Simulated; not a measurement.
The same path of BF3 + H4Si (9 atoms, charge 0, multiplicity 1) was run 3 times with different band settings. Lost on the way: B1–F2, H5–Si6. Made: B1–Si6, F2–H5.

Level of theory: UKS B3LYP-D4/def2-SVP.

Relaxed end points:

```xyz
9
Properties=species:S:1:pos:R:3
B -0.508 0.959 -1.613
F 0.540 1.658 -1.987
F -0.825 -0.148 -2.246
F -1.260 1.384 -0.619
H 1.091 -0.106 0.154
Si 0.405 -0.773 1.301
H 0.037 0.256 2.311
H -0.818 -1.460 0.801
H 1.338 -1.769 1.898
```

```xyz
9
Properties=species:S:1:pos:R:3
B -0.759 0.172 -0.697
F 1.459 1.355 -0.757
F -0.300 -0.292 -1.865
F -1.642 1.151 -0.782
H 1.548 0.835 -1.524
Si -0.181 -0.645 1.070
H 0.073 0.425 2.076
H -1.254 -1.544 1.598
H 1.056 -1.456 0.880
```

Common settings: movable images 5; climbing image yes; optimiser quadratic models (default); start path through a guess of the saddle point; iteration limit 60; end points relaxed.

| run | spring | force threshold |
| --- | --- | --- |
| 1 | 5.0 eV/Å² | 0.03 eV/Å |
| 2 | 5.0 eV/Å² | 0.5 eV/Å |
| 3 | 50.0 eV/Å² | 0.03 eV/Å |

**Question.** What does each run give, and how far can it be trusted?

**Answer.** Run 1: converged after 26 iterations, highest image 2.757 eV above the first end. Neighbouring images differ by up to 2.4 eV, so the band resolves the path poorly. A vibrational analysis at the climbing image gives one clearly imaginary mode, 1119i cm⁻¹: a first-order saddle point.
Run 2: converged after 13 iterations, highest image 2.766 eV above the first end. The threshold of 0.5 eV/Å is loose, so the images may lie well off the minimum-energy path. Neighbouring images differ by up to 2.3 eV, so the band resolves the path poorly. The order of the stationary point at the top wasn't checked.
Run 3: converged after 30 iterations, highest image 2.757 eV above the first end. Neighbouring images differ by up to 2.4 eV, so the band resolves the path poorly. Another band between the same ends (5 images) ends at a top of the same energy, where a vibrational analysis finds 1 clearly imaginary mode.
The orbitals stay closed-shell, which can raise the energy where a bond breaks towards radicals; this wasn't checked here.

Wall-clock times: B3LYP-D4/def2-SVP relaxation (2 runs, 9 atoms), 46 to 56 s each; B3LYP-D4/def2-SVP vibrational analysis, 89 s; B3LYP-D4/def2-SVP path search (3 runs, 9 atoms), 3.3 to 7.1 min each. They ran on 2 threads of Arm Neoverse V2. Launch command: `dft run input.yaml --threads 2 --pin off --max-ram 3072MiB --backend cpu --events-out ev --progress --plain --runs-dir out`. This isn't a like-for-like benchmark. The hosts were shared, so the times are rough. The program was a development build.
